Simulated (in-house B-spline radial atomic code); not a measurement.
Removing one electron from Ac⁵⁷⁺

Closed shell [Ar] 3d10 4s2 (4p1/2)2. Computed with a B-spline radial code for spherical atoms: Koopmans values of Dirac-Hartree-Fock plus a diagonal self-energy, in second order or with its direct term screened (direct RPA, with the hole-particle interaction, or full time-dependent Hartree-Fock), linearised in energy; no-pair Dirac-Coulomb Hamiltonian, finite nucleus. Shifts add to the Koopmans value (the ΔSCF shift is orbital relaxation alone); the final value takes TDHF screening with Breit and QED.

The shells are closed in jj coupling only; the real ground state mixes other jj configurations.

Command:
```bash
python run_mb.py task.json out
```
Settings (nuclear radius in fm, box in bohr, cutoff in hartree; a minus after a letter marks j = l - 1/2):
```
basis_form          2
Z                   89
core_configuration  [Ar] 3d10 4s2 4p-2
rms_radius          5.66974
mass_number         227
speed_of_light      137.036
box_radius          2.318
lmax                7
intervals           56
virtual_cutoff      31684.0
```

Cost of the run: 34 s on 1 thread of Arm Neoverse N1, on a shared host.

Energies in eV:

```json
{"subshell": "4p1/2", "Koopmans": "3817.88", "ΔSCF shift": "-0.506", "second order": "?", "direct RPA": "?", "hole-particle": "?", "TDHF": "?", "Breit + QED": "?", "final": "?"}
{"subshell": "4s1/2", "Koopmans": "3957.43", "ΔSCF shift": "-0.468", "second order": "1.060", "direct RPA": "1.209", "hole-particle": "0.956", "TDHF": "0.976", "Breit + QED": "-7.042", "final": "3951.36"}
```

What does the self-energy do to 4p1/2?

It shifts the removal energy by 1.761 eV in second order, 1.656 with direct RPA, 1.694 with the hole-particle term and 1.737 with TDHF screening (quasi-particle weight 0.997); Breit and QED add -6.649 eV. The final value is 3812.97 eV, against 3811 ± 6 eV (NIST, tabulated theory).
